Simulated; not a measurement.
Reactions of `NC(O)O[SiH3]`.

Program: an electronic-structure code. Geometries: PBE0-D4/def2-TZVP. ΔE: electronic, gas phase. CCSD(T)/CBS adds triple-zeta CCSD(T) − MP2 to the extrapolated MP2 energy (def2 sets, frozen cores). This one scheme is used for every species. DFT in def2-TZVPP. B3LYP here is the variant with VWN-RPA as its local correlation; programs differ in this. Elements past krypton have def2 core potentials. For In, Se outer-core shells are correlated without core-valence functions, which leaves a few kJ/mol of doubt a bond. Scalar relativity is left out up to krypton. Each species was taken in one conformer, which may not be the lowest.

| reaction | ωB97X-V (kcal/mol) | MP2/CBS(def2) (kcal/mol) | B3LYP-D4 (kcal/mol) |
| --- | --- | --- | --- |
| `NC(O)O[SiH3]` + `C[SiH](O)O` → `C[SiH](O)O[SiH3]` + `NC(O)O` | -4.9 | -5.1 | -5.4 |
| `NC(O)O[SiH3]` + `NC(O)(O)F` → `NC(O)(F)O[SiH3]` + `NC(O)O` | 0.4 | 0.2 | 0.5 |
| `NC(O)O[SiH3]` + `OB(O)O[SiH3]` → `OB(O[SiH3])O[SiH3]` + `NC(O)O` | 1.7 | 1.7 | 1.0 |
| `NC(O)O[SiH3]` + H₂O → `NC(O)O` + `O[SiH3]` | -0.6 | 0.3 | -0.1 |
| `NC(O)O[SiH3]` + `OC1=CS1` → `[SiH3]OC1=CS1` + `NC(O)O` | -1.7 | -3.0 | -2.4 |
| `NC(O)O[SiH3]` + `O[SiH](F)[SeH]` → `F[SiH]([SeH])O[SiH3]` + `NC(O)O` | -3.8 | -4.4 | -4.2 |
| `NC(O)O[SiH3]` + `[OH][In]([OH])[SH]` → `[OH][In]([SH])[O][SiH3]` + `NC(O)O` | -4.8 | -5.6 | -4.5 |

**Question.** Give the CCSD(T)/CBS values in the same order. (An estimate is asked.)

**Answer.** Computed: -5.3, 0.2, 1.4, 0.2, -2.6, -4.5, -5.7 kcal/mol.

Largest T1 diagnostic: 0.016, for `[OH][In]([OH])[SH]`.

Wall times of runs on species here (3 to 13 atoms): PBE0-D4/def2-TZVPP single point (16 runs), 0.2 to 4.2 s each on 2 to 4 threads, plus one NVIDIA H100 GPU for 2 of the runs; PBE0-D4/def2-TZVP vibrational analysis (11 runs), 0.8 s to 2.3 min each on 2 to 4 threads. They ran on various AMD EPYC, Arm Neoverse and Intel Xeon processors (where recorded). Some hosts and some GPUs were shared, so the times are rough. The program was a development build.
